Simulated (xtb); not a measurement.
xtb input (GFN2-xTB):

```bash
xtb mol.xyz --gfn 2 --sp --chrg 0 --uhf 0
```
mol.xyz:
```
4

C      0.01425900    -0.00055452    -0.74078245
O      0.00715209     0.00561026     0.56769156
H      0.88752270     0.26011238     0.88741297
H     -1.03029347    -0.30166734    -0.98425072
```

Output:

```
           -------------------------------------------------
          |                Calculation Setup                |
           -------------------------------------------------

           -------------------------------------------------
          |                 G F N 2 - x T B                 |
           -------------------------------------------------

        Reference                      10.1021/acs.jctc.8b01176
      * Hamiltonian:
        H0-scaling (s, p, d)           1.850000    2.230000    2.230000
        zeta-weighting                 0.500000
      * Dispersion:
        s8                             2.700000
        a1                             0.520000
        a2                             5.000000
        s9                             5.000000
      * Repulsion:
        kExp                           1.500000    1.000000
        rExp                           1.000000
      * Coulomb:
        alpha                          2.000000
        third order                    shell-resolved
        anisotropic                    true
        a3                             3.000000
        a5                             4.000000
        cn-shift                       1.200000
        cn-exp                         4.000000
        max-rad                        5.000000

          ...................................................
          :                      SETUP                      :
          :.................................................:
          :  # basis functions                  10          :
          :  # atomic orbitals                  10          :
          :  # shells                            6          :
          :  # electrons                        12          :
          :  max. iterations                   250          :
          :  Hamiltonian                  GFN2-xTB          :
          :  restarted?                      false          :
          :  GBSA solvation                  false          :
          :  PC potential                    false          :
          :  electronic temp.          300.0000000     K    :
          :  accuracy                    1.0000000          :
          :  -> integral cutoff          0.2500000E+02      :
          :  -> integral neglect         0.1000000E-07      :
          :  -> SCF convergence          0.1000000E-05 Eh   :
          :  -> wf. convergence          0.1000000E-03 e    :
          :  Broyden damping             0.4000000          :
          :  net charge                          0          :
          :  unpaired electrons                  0          :
          ...................................................

 iter      E             dE          RMSdq      gap      omega  full diag
   1     -7.1328496 -0.713285E+01  0.779E+00    2.23       0.0  T
   2     -7.1366183 -0.376867E-02  0.522E+00    2.15       1.0  T
   3     -7.1335230  0.309528E-02  0.135E+00    2.05       1.0  T
   4     -7.1382980 -0.477503E-02  0.333E-01    2.09       1.0  T
   5     -7.1383199 -0.219112E-04  0.120E-01    2.12       1.0  T
   6     -7.1383294 -0.949217E-05  0.401E-02    2.12       1.2  T
   7     -7.1383324 -0.295565E-05  0.116E-02    2.12       4.3  T
   8     -7.1383327 -0.261194E-06  0.345E-03    2.12      14.5  T
   9     -7.1383327 -0.250529E-07  0.109E-03    2.12      46.0  T
  10     -7.1383327 -0.270917E-08  0.112E-04    2.12     447.3  T
  11     -7.1383327 -0.267528E-10  0.499E-05    2.12    1002.5  T

   *** convergence criteria satisfied after 11 iterations ***

         #    Occupation            Energy/Eh            Energy/eV
      -------------------------------------------------------------
         1        2.0000           -0.7385075             -20.0958
         2        2.0000           -0.6477448             -17.6260
         3        2.0000           -0.5869182             -15.9709
         4        2.0000           -0.5423219             -14.7573
         5        2.0000           -0.4985789             -13.5670
         6        2.0000           -0.3635683              -9.8932 (HOMO)
         7                         -0.2855763              -7.7709 (LUMO)
         8                          0.0931470               2.5347
         9                          0.1498336               4.0772
        10                          0.3038728               8.2688
      -------------------------------------------------------------
                  HL-Gap            0.0779919 Eh            2.1223 eV
             Fermi-level           -0.3245723 Eh           -8.8321 eV

 SCC (total)                   0 d,  0 h,  0 min,  0.001 sec
 SCC setup                      ...        0 min,  0.000 sec (  4.554%)
 Dispersion                     ...        0 min,  0.000 sec (  1.450%)
 classical contributions        ...        0 min,  0.000 sec (  0.789%)
 integral evaluation            ...        0 min,  0.000 sec (  9.330%)
 iterations                     ...        0 min,  0.001 sec ( 65.088%)
 molecular gradient             ...        0 min,  0.000 sec ( 13.655%)
 printout                       ...        0 min,  0.000 sec (  4.666%)

         :::::::::::::::::::::::::::::::::::::::::::::::::::::
         ::                     SUMMARY                     ::
         :::::::::::::::::::::::::::::::::::::::::::::::::::::
         :: total energy              -7.092709196482 Eh    ::
         :: gradient norm              0.014756319961 Eh/a0 ::
         :: HOMO-LUMO gap              2.122268964523 eV    ::
         ::.................................................::
         :: SCC energy                -7.138332687198 Eh    ::
         :: -> isotropic ES            0.008137682161 Eh    ::
         :: -> anisotropic ES         -0.000510080586 Eh    ::
         :: -> anisotropic XC          0.003759334151 Eh    ::
         :: -> dispersion             -0.000639823794 Eh    ::
         :: repulsion energy           0.045623490717 Eh    ::
         :: add. restraining           0.000000000000 Eh    ::
         :: total charge               0.000000000000 e     ::
         :::::::::::::::::::::::::::::::::::::::::::::::::::::

           -------------------------------------------------
          |                Property Printout                |
           -------------------------------------------------

    * Orbital Energies and Occupations

         #    Occupation            Energy/Eh            Energy/eV
      -------------------------------------------------------------
         1        2.0000           -0.7385075             -20.0958
         2        2.0000           -0.6477448             -17.6260
         3        2.0000           -0.5869182             -15.9709
         4        2.0000           -0.5423219             -14.7573
         5        2.0000           -0.4985789             -13.5670
         6        2.0000           -0.3635683              -9.8932 (HOMO)
         7                         -0.2855763              -7.7709 (LUMO)
         8                          0.0931470               2.5347
         9                          0.1498336               4.0772
        10                          0.3038728               8.2688
      -------------------------------------------------------------
                  HL-Gap            0.0779919 Eh            2.1223 eV
             Fermi-level           -0.3245723 Eh           -8.8321 eV

     #   Z          covCN         q      C6AA      α(0)
     1   6 C        1.776    -0.085    33.563     9.365
     2   8 O        1.659    -0.259    18.303     5.775
     3   1 H        0.805     0.307     0.701     1.315
     4   1 H        0.921     0.036     2.498     2.472

 Mol. C6AA /au·bohr⁶  :        154.787068
 Mol. C8AA /au·bohr⁸  :       3429.647852
 Mol. α(0) /au        :         18.927425
Note: The following floating-point exceptions are signalling: IEEE_DENORMAL
normal termination of xtb

Wiberg/Mayer (AO) data.
largest (>0.10) Wiberg bond orders for each atom

 ---------------------------------------------------------------------------
     #   Z sym  total        # sym  WBO       # sym  WBO       # sym  WBO
 ---------------------------------------------------------------------------
     1   6 C    2.497 --     2 O    1.520     4 H    0.975
     2   8 O    2.404 --     1 C    1.520     3 H    0.882
     3   1 H    0.906 --     2 O    0.882
     4   1 H    0.999 --     1 C    0.975
 ---------------------------------------------------------------------------

Topologies differ in total number of bonds
Writing topology from bond orders to xtbtopo.mol

molecular dipole:
                 x           y           z       tot (Debye)
 q only:        0.438       0.127       0.288
   full:        0.264       0.080       0.658       1.813
molecular quadrupole (traceless):
                xx          xy          yy          xz          yz          zz
 q only:        0.695       0.440      -0.677       1.491       0.433      -0.018
  q+dip:        2.153       0.786      -0.296       2.741       0.778      -1.858
   full:        1.443       0.299       0.558       3.081       0.868      -2.001

           -------------------------------------------------
          | TOTAL ENERGY               -7.092709196482 Eh   |
          | GRADIENT NORM               0.014756319961 Eh/α |
          | HOMO-LUMO GAP               2.122268964523 eV   |
           -------------------------------------------------

------------------------------------------------------------------------
------------------------------------------------------------------------
 total:
 SCF:
```
